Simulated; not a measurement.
Species: Ca. Configuration: [Ar] 4s2. All-electron calculation, non-relativistic Kohn-Sham, exchange-only LDA, spin-unpolarised, spherical densities, point nucleus. Program: a radial shooting solver on a logarithmic mesh with Libxc functionals.

Normalised radial functions P(r) = r R(r), r in bohr:

| r | 2p |
|---|---|
| 0.002878 | 0.0020 |
| 0.003778 | 0.0034 |
| 0.004958 | 0.0058 |
| 0.006561 | 0.0100 |
| 0.008611 | 0.0169 |
| 0.0113 | 0.0284 |
| 0.01484 | 0.0473 |
| 0.01947 | 0.0778 |
| 0.02556 | 0.1263 |
| 0.03382 | 0.2041 |
| 0.04439 | 0.3179 |
| 0.05827 | 0.4805 |
| 0.07648 | 0.6993 |
| 0.1004 | 0.9695 |
| 0.1318 | 1.2647 |
| 0.173 | 1.5281 |
| 0.2289 | 1.6799 |
| 0.3004 | 1.6325 |
| 0.3943 | 1.3687 |
| 0.5175 | 0.9547 |
| 0.6793 | 0.5290 |
| 0.8917 | 0.2194 |
| 1.18 | 0.0604 |
| 1.549 | 0.0107 |
| 2.033 | 0.0010 |
| 2.668 | 0.0000 |
| 3.502 | 0.0000 |
| 4.597 | 0.0000 |
| 6.082 | 0.0000 |
| 7.983 | 0.0000 |
| 10.48 | 0.0000 |
| 13.75 | 0.0000 |

2p: eigenvalue -332.48 eV, 0 radial nodes, <r> = 0.329 bohr, 90 % of the charge inside 0.543 bohr.

The calculation behind this took 0.06 s of wall time on one thread (processor not recorded).
